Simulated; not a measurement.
Starting geometry of a relaxation: Al2H4O3 (intended: SMILES [OH][Al]([OH])[O][AlH2]), flat 2D drawing with 0.05 A of noise.

```xyz
9

O     -2.8812    -0.2751     0.0054
Al    -1.0971    -0.4034    -0.0699
O     -0.3747    -2.0672    -0.0716
O     -0.0002     1.2036    -0.0127
Al     1.8427     1.0162    -0.0143
H     -3.3686     0.7300    -0.0258
H      0.6673    -2.1004     0.1298
H      2.7015     2.3316     0.0544
H      2.5102    -0.4353     0.0047
```
Charge 0, spin multiplicity 1.

Calculation: B3LYP (VWN5)/def2-TZVP, restricted.

After 18 energy evaluations the energy has fallen by 184.2 kJ/mol and the intended bonds are there. The end point (C2): first-order saddle, 41i cm⁻¹. The lowest imaginary mode moves mainly H9, H8.
Displaced along the imaginary mode, the structure relaxes by a further 1.13 kJ/mol and now the bonds are those of the previous point (now against before: another conformation or arrangement). The end point (C2v): minimum.

Final geometry:
Bond lengths (Å): O1–Al2 1.693, O1–H6 0.957, Al2–O3 1.693, Al2–O4 1.685, O3–H7 0.957, O4–Al5 1.685, Al5–H8 1.577, Al5–H9 1.577; angles (°): Al2–O1–H6 123.2, O1–Al2–O3 115.1, O1–Al2–O4 122.4, O3–Al2–O4 122.4, Al2–O3–H7 123.2, Al2–O4–Al5 179.9, O4–Al5–H8 118.5, O4–Al5–H9 118.5, H8–Al5–H9 123.0.

Another start of this set ends 4.64 kJ/mol lower at this level (same bonds; that end against this one: sorted bond angles differing by up to 9°; Cs). Bonds are judged by distance (1.2 times the sum of covalent radii, 1.32 for bridging hydrogen, 1.5 where pieces are held stiffly; atoms across a flat four-ring of two O, N, S or halogen bridges, and doubly bridged s-block atoms, are not joined).

The first relaxation and Hessian took very roughly 6 core-minutes.
